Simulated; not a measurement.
Reactions of `CC(C)Br`.

Isolated molecules relaxed with PBE0-D4/def2-TZVP; ΔE leaves out vibrations. CCSD(T)/CBS is the MP2 limit (def2-TZVPP, def2-QZVPP) plus CCSD(T) − MP2 in def2-TZVPP, frozen cores. This one scheme is used for every species, atoms too. Functionals use def2-TZVPP. No spin–orbit coupling; open shells (•) take unrestricted orbitals. Spin–orbit coupling would lower the free atoms: a little for C; clearly for Br. def2 core potentials past Kr. For Br, Ge, Te outer-core shells are correlated without core-valence functions, so the limit isn't a true one: a few kJ/mol of doubt a bond, and 10 to 20 or more in all where bonds break to atoms. Scalar relativity is left out up to krypton. Each species was taken in one conformer, which may not be the lowest.

```
                                            reaction  CCSD(T)/CBS(def2) (kJ/mol)
                  `CC(C)Br` + HCl → `CC(Cl)Br` + CH₄                           ?
                         `CC(C)Br` → Br• + `C[CH]C`•                         332
                  `CC(C)Br` + HBr → `CC(Br)Br` + CH₄                          24
`CC(C)Br` + `C[S][Ge][OH]` → `C[O][Ge][S]C` + `CCBr`                           ?
                       `CC(C)Br` → Br• + 3 C• + 7 H•                        4098
     `CC(C)Br` + `CC(C)(C)S` → `CSC(C)(C)C` + `CCBr`                           ?
               `CC(C)Br` + H₂Te → `CC(C)[TeH]` + HBr                          -9
                       `CC(C)Br` + H₂ → `CCBr` + CH₄                         -55
              `CC(C)Br` → `CCBr` + `[CH2]` (triplet)                         448
     `CC(C)Br` + `BN[SiH3]` → `BN(C)[SiH3]` + `CCBr`                          45
```

Problem. Fill in the missing values. (Estimate.)

Solution. The calculation gave: `CC(C)Br` + HCl → `CC(Cl)Br` + CH₄: +31.0 kJ/mol; `CC(C)Br` + `C[S][Ge][OH]` → `C[O][Ge][S]C` + `CCBr`: +70.7 kJ/mol; `CC(C)Br` + `CC(C)(C)S` → `CSC(C)(C)C` + `CCBr`: +18.4 kJ/mol.

Largest T1 diagnostic: 0.015, for `C[O][Ge][S]C`.

Wall-clock times of runs on species here (2 to 18 atoms): PBE0-D4/def2-TZVPP single point (18 runs), 0.05 to 7.5 s each on 2 to 4 threads, plus one NVIDIA H100 GPU for one of the runs; PBE0-D4/def2-TZVP vibrational analysis (16 runs), 0.15 s to 5.1 min each on 2 to 4 threads. They ran on various AMD EPYC, Arm Neoverse and Intel Xeon processors (where recorded). Some hosts and some GPUs were shared with other jobs. The program was a development build.
